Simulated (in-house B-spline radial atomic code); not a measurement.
**Binding energies in Cf6+**

NIST's tabulated ground configuration is [Rn] 5f6; each binding energy is the energy of the ion with one electron taken from that subshell, relaxed, less that of the parent. Computed with a radial B-spline atomic code at the basis-set limit: Dirac-Hartree-Fock, average of configuration, Fermi nucleus of rms radius 5.84348 fm. Energies include first-order Breit, QED and recoil terms.

```csv
subshell,X-ray name,binding energy (eV),-ε (eV),relaxation (eV)
1s,K,135032,136062.3,109.0
2s,L1,26117.5,26314.5,64.4
2p1/2,L2,25205.5,25410.1,70.8
2p3/2,L3,20003.7,20139.1,63.3
3s,M1,6868,6932.7,36.0
3p1/2,M2,6453.8,6519.7,37.8
3d3/2,M4,4585.4,4633.5,37.6
3d5/2,M5,4348.7,4392.2,36.3
4s,N1,1920,1943.6,16.4
4p1/2,N2,1729,1752.4,16.6
4p3/2,N3,1395.7,1413.2,14.5
4d3/2,N4,1094.7,1111.4,14.9
4d5/2,N5,1034.9,1050.1,14.3
5s,O1,518.9,526.8,6.1
5p1/2,O2,439,446.3,5.8
5p3/2,O3,354.8,360.1,4.7
5d3/2,O4,234.3,238.6,4.1
5d5/2,O5,221.4,225.3,3.8
6s,P1,144.2,145.5,1.0
6p1/2,P2,115.6,116.8,0.9
6p3/2,P3,97.89,98.57,0.59
5f,-,91.48,93.55,2.26
```

Relaxation = -ε minus the binding energy without Breit, QED and recoil terms.

Emission lines follow as differences of binding energies, with λ = 12398.42 eV·Å / E:

```
 line          holes  energy (eV)  wavelength (Å)
 K-L3     1s → 2p3/2     115027.8         0.10779
 K-L2     1s → 2p1/2     109826.0         0.11289
L3-M5  2p3/2 → 3d5/2      15655.0         0.79198
L2-M4  2p1/2 → 3d3/2      20620.1         0.60128
L3-M1     2p3/2 → 3s      13135.7         0.94387
L2-N4  2p1/2 → 4d3/2      24110.8         0.51423
```

What screening constant σ does Moseley's law, E = (3/4)·13.6057 eV·(Z - σ)², need for K-L3?

σ = -8.17.

Moseley's non-relativistic formula needs a falling, then negative, screening constant for heavy elements, because relativity binds the 1s electron more strongly than the formula allows.

What does it cost to remove both a 4p3/2 and a 6p1/2 electron?

1530.1 eV, which is 18.76 eV more than the two single binding energies together.

Time and hardware: 39 timed runs behind this needed 1.5 to 2.2 s of wall time each (median 1.6 s), on one thread (processor not recorded).
